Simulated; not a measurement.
```yaml
crystal:
  periodic: [false, false, false]
  atoms:
    - {symbol: In, position_ang: [-2.061621, -0.102813, -0.881988]}
    - {symbol: B, position_ang: [-0.390776, -0.783232, 0.472415]}
    - {symbol: C, position_ang: [0.338311, 0.267540, 1.195850]}
    - {symbol: C, position_ang: [1.419935, 0.951897, 1.052945]}
    - {symbol: C, position_ang: [1.323803, -0.025994, -0.073986]}
    - {symbol: H, position_ang: [-3.732047, -0.462531, -0.588341]}
    - {symbol: H, position_ang: [-1.742804, 0.867926, -2.292146]}
    - {symbol: H, position_ang: [-0.250067, -1.924724, 0.799731]}
    - {symbol: H, position_ang: [2.046429, 1.741599, 1.419204]}
    - {symbol: H, position_ang: [1.078172, 0.369817, -1.056968]}
    - {symbol: H, position_ang: [1.970656, -0.899486, -0.046708]}
basis:
  gaussian: {orbitals: STO-3G, fitting: {mean_field: cc-pVTZ-jkfit}}
hamiltonian: {xc: {name: r2SCAN}, dispersion: d3bjatm}
output: {forces: true}
```

```sh
$ dft run in.yaml --threads 4 --pin off --events-out ev --progress --plain --max-ram 10444MiB
```

(1) How does the program answer? (An estimate is asked.)

Results:

(1) The program gave: The input was rejected before any iteration.
```
Functional definition: r2SCAN
Error: <dir> the basis set cc-pVTZ-JKFIT has no functions for In
```
